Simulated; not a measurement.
Reactions of CH8GeSi (`C[SiH2][GeH3]`).

Calculated with an electronic-structure code (gas phase, PBE0-D4/def2-TZVP geometries, no zero-point term in ΔE). CBS: MP2 limit from def2 TZ/QZ plus the TZ coupled-cluster correction, frozen cores. This one scheme is used for every species. Open shells (•) are unrestricted, without spin–orbit coupling. For Ge outer-core shells are correlated without core-valence functions, which leaves a few kJ/mol of doubt a bond. Scalar relativity is left out up to krypton. Each species was taken in one conformer, which may not be the lowest.

Problem. Order these by ΔE at CCSD(T)/CBS, lowest first. (An estimate is asked.)
A. `C[SiH2][GeH3]` → `[CH3]`• + `[SiH2][GeH3]`•
B. `C[SiH2][GeH3]` + `BO` → `BO[SiH2][GeH3]` + CH₄
C. `C[SiH2][GeH3]` → `C[SiH3]` + `[GeH2]`
D. `C[SiH2][GeH3]` + `N=C=S` → `S=C=[N][GeH3]` + `C[SiH3]`
E. `C[SiH2][GeH3]` + `CC=N` → `C/C=[N]\[GeH3]` + `C[SiH3]`
F. `C[SiH2][GeH3]` + `NC(O)O` → `COC(N)O` + `[SiH3][GeH3]`
G. `C[SiH2][GeH3]` → GeH₄ + `C[SiH]`
H. `C[SiH2][GeH3]` → `[CH3][GeH3]` + `[SiH2]`

Solution. B (-84.3 kJ/mol), D (-33.4 kJ/mol), E (+25.2 kJ/mol), F (+87.2 kJ/mol), C (+186.5 kJ/mol), G (+251.2 kJ/mol), H (+263.4 kJ/mol), A (+380.1 kJ/mol).

Largest T1 diagnostic: 0.019, for `N=C=S`.

Wall-clock times of runs on species here (3 to 12 atoms): PBE0-D4/def2-TZVP relaxation (19 runs), 0.85 s to 2.1 min each; PBE0-D4/def2-TZVP vibrational analysis (16 runs), 0.9 s to 2.2 min each. They ran on 2 to 4 threads of various AMD EPYC, Arm Neoverse and Intel Xeon processors (where recorded). Some hosts were shared, and the program was a development build.
